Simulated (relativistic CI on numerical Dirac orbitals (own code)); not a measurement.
# Calculated levels, Cf¹⁰⁺

These numbers are calculated, not measured: Dirac-Coulomb-Breit CI, separate exchange-only KLI orbitals for each configuration, QED by a radiative potential, unscaled Slater integrals (own radial code, finite nucleus).

Configuration list (outside the closed core [Xe] 4f14 5d10 6s2): 5f6.6p2, 5f8, 5f7.6d, 5f7.7s, 5f6.7s2. The list is cut by size and lacks configurations that can hold low levels.

```tsv
No.	Configuration	Term	J	E (eV)	%	Landé g	Lifetime (s)
1	5f6(5D).6p2(3P)	7F	0	0.0000	36		
2	5f6(7F).6p2(1S)	7F	1	0.9648	42	1.520	2.92e-02
3	5f6(7F).6p2(1S)	7F	2	1.7902	37	1.500	3.43e-02
4	5f6(7F).6p2(1S)	7F	3	2.4342	29	1.484	6.90e-02
5	5f6(7F).6p2(1S)	7F	4	2.9480	24	1.470	1.52e-01
6	5f6(7F).6p2(1S)	7F	0	3.3372	27		2.30e-03
7	5f6(7F).6p2(1S)	7F	5	3.3434	23	1.450	4.47e-01
8	5f6(7F).6p2(1S)	7F	6	3.4811	25	1.361	2.25e+01
9	5f6(5D).6p2(1S)	5D	1	4.5978	28	1.440	2.69e-03
10	5f6(5L).6p2(1S)	5L	6	4.6796	23	0.959	2.31e-02
11	5f6(3F).6p2(3P)	5G	2	5.3424	25	0.779	4.03e-03
12	5f6(3G).6p2(3P)	5H	3	5.5710	21	0.869	4.93e-03
13	5f6(5D).6p2(3P)	7F	2	5.7090	22	1.350	3.83e-03
14	5f6(3I).6p2(3P)	5K	5	5.7814	13	1.016	6.26e-03
15	5f6(5L).6p2(1S)	5L	7	5.8339	23	0.993	1.60e-02
16	5f6(5H).6p2(1S)	5H	4	5.8576	15	0.960	5.67e-03
17	5f6(5L).6p2(1S)	5L	6	6.2525	14	1.083	6.32e-03
18	5f6.6p2	5F	3	6.4912	14	1.211	1.85e-02
19	5f6(5L).6p2(1S)	5L	8	6.5778	19	1.054	9.30e-02
20	5f6(5G).6p2(1S)	5G	4	6.6977	15	1.128	2.11e-02
21	5f6(5L).6p2(1S)	5L	10	6.8062	24	1.109	
22	5f6(5G).6p2(1S)	5G	5	6.8214	11	1.078	1.02e-02
23	5f6(5G).6p2(1S)	5G	2	6.8613	16	1.100	3.98e-03
24	5f6(5L).6p2(1S)	5L	9	7.0069	22	1.108	4.94e-01
25	5f6(5D).6p2(1S)	5D	0	7.1186	36		2.10e-03
26	5f6(5G).6p2(1S)	5G	3	7.1549	12	1.210	2.70e-03
27	5f6(5H).6p2(1S)	5H	7	7.2307	17	1.142	1.25e-02
28	5f6(3H).6p2(3P)	5I	4	7.2986	18	0.894	1.18e-02
29	5f6(5K).6p2(1S)	5K	6	7.3881	13	1.079	6.79e-03
30	5f6(5H).6p2(1S)	5H	3	7.3947	17	0.919	2.91e-03
```

Energies count from the lowest computed level; lifetimes are radiative, by E1, M1, E2, M2 decay to levels of this space only; some are left blank where a channel outside the calculation adds to the decay or the decay crosses a small, uncertain gap. Percentages are summed over parent terms; the parents shown are those of the largest component, closed shells are left out there.

The mean weight of the leading LS term, summed over parents, in these 30 levels is 22 %, and that of the leading jj configuration (from the same eigenvectors) 52 %, so jj coupling describes them better and the LS labels are nominal.

At this charge energies of transitions that change n are usually good to better than 1 %, and those within a shell (Δn = 0) to a few per cent. Terms inside the open d or f shell come out 10 to 20 % too wide with unscaled integrals. Levels and lines within the n = 5 or 6 shells can be off by up to 10 % or somewhat more, and those that change n by about 2 %, since core polarisation is missing.

LS names give the leading component of a level, which can be under half, so a name can repeat, a term be missing and a line seem to break the LS rules.

Cost: the calculation behind this took 28 s (wall time) on one thread (processor not recorded).
